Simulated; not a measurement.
Start from `C[Se][BH][GeH3]` and change one atom or group to get `C[Se]BCl`.

PBE0-D4/def2-TZVP geometries, multiplicity 1. Each molecule was computed in one conformer, which needn't be the lowest.

Scalar relativity is left out up to krypton. Spin–orbit coupling is left out; it splits and shifts lone-pair levels of the heavy atoms by tenths of an eV.

```csv
property,`C[Se][BH][GeH3]`
HOMO energy (PBE/def2-TZVPP) / eV,-6.51
"ideal-gas entropy at 298 K and 1 bar (rigid rotor, harmonic PBE0-D4/def2-TZVP) / J/(mol·K)",375
LUMO energy (PBE/def2-TZVPP) / eV,-2.57
HOMO energy (B3LYP/def2-TZVPP) / eV,-7.32
size of the dipole moment (ωB97M-V/def2-TZVPP) / D,1.38
HOMO–LUMO gap (ωB97M-V/def2-TZVPP) / eV,9.83
```

Question: What does the change do to each property? (Estimate.)

Answer: the program gave:
| property | `C[Se]BCl` | shift |
| --- | --- | --- |
| HOMO energy (PBE/def2-TZVPP) / eV | -6.24 | 0.27 |
| ideal-gas entropy at 298 K and 1 bar (rigid rotor, harmonic PBE0-D4/def2-TZVP) / J/(mol·K) | 337 | -38 |
| LUMO energy (PBE/def2-TZVPP) / eV | -2.09 | 0.48 |
| HOMO energy (B3LYP/def2-TZVPP) / eV | -7.08 | 0.24 |
| size of the dipole moment (ωB97M-V/def2-TZVPP) / D | 2.22 | 0.84 |
| HOMO–LUMO gap (ωB97M-V/def2-TZVPP) / eV | 10.14 | 0.31 |

With PBE0 the HOMO rises by 0.23 eV and the LUMO rises by 0.51 eV, so the gap widens by about 0.28 eV. PBE moves the HOMO by 0.27 eV and ωB97M-V by 0.26 eV. The zero-point energy changes by -57.3 kJ/mol with -9 modes. Dipoles are sizes alone; their direction can turn.

Positive LUMOs are unbound, so they and the gaps depend on the basis.

B3LYP here is the variant with VWN-RPA as its local correlation; programs differ in this.

Wall-clock times of runs on species here (8 to 11 atoms): PBE0-D4/def2-TZVPP single point (2 runs), 2.4 to 5.5 s each; B97M-V/def2-TZVPP single point (2 runs), 7 to 13 s each; wB97M-V/def2-TZVPP single point (2 runs), 8.5 to 18 s each; PBE0-D4/def2-TZVP relaxation (2 runs), 76 s to 2.5 min each; PBE0-D4/def2-TZVP vibrational analysis (2 runs), 91 s to 3.7 min each. They ran on 4 threads of Arm Neoverse V1. The hosts were shared, so the times are rough. The program was a development build.
